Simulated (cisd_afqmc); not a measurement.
Input (AFQMC/CISD/cc-pVDZ; cisd_afqmc is a phaseless AFQMC code with CISD trial states that reads the integrals written by the unnamed code):

Unnamed-code input:
```python
import cisd_afqmc

open("ham.yaml", "w").write("""\
crystal:
  periodic: [false, false, false]
  atoms:
    - {symbol: B, position_ang: [-0.00000000, -0.00000000, -0.60160889]}
    - {symbol: O, position_ang: [0.00000000, 0.00000000, 0.59934967]}
    - {symbol: H, position_ang: [-0.00000000, -0.00000000, -1.78675293]}
basis:
  gaussian:
    orbitals: cc-pVDZ
magnetization: {spin_polarized: false}
correlation: {method: ccsd, electrons: outside_noble_gas, hamiltonian_folder: ham}
""")
rep = cisd_afqmc.dft("ham.yaml")
e_ccsd = rep["correlation"]["coupled_cluster"]["energy"]["hartree"]
out = cisd_afqmc.run("ham", e_ccsd, trial="CISD", walkers=2000, populations=1, threads=12, dt=0.005, steps=40, early=24, settle=10, least=100,
    cut=5e-5, rank_cut=2e-4, target=0.0004, seconds=1000, seed=4, memory=62639, gpu=True)
```

Output:

```
orbitals 31, occupied [5], factors 162 of 304, rank of the doubles 80 of 130
E(HF) = -100.173835
E(CCSD) on the cut factors = -100.449402, shift to the whole factors -0.000011
Energy of the trial state on the determinant = -100.449417
  tau behind 7.2 of longer steps, mean of the populations' last blocks
   2.0  -100.45882
   4.0  -100.45924
   6.0  -100.45991
   8.0  -100.45976
  10.0  -100.45902
  12.0  -100.45960
  14.0  -100.45981
  16.0  -100.45867
  18.0  -100.45923
  20.0  -100.46078
  22.0  -100.45947
blocks 100 (0 outliers left out), error by blocks joined: 1: 0.00014, 2: 0.00017, 4: 0.00019, 8: 0.00017
E(AFQMC/CISD) = -100.45955 +/- 0.00019
```
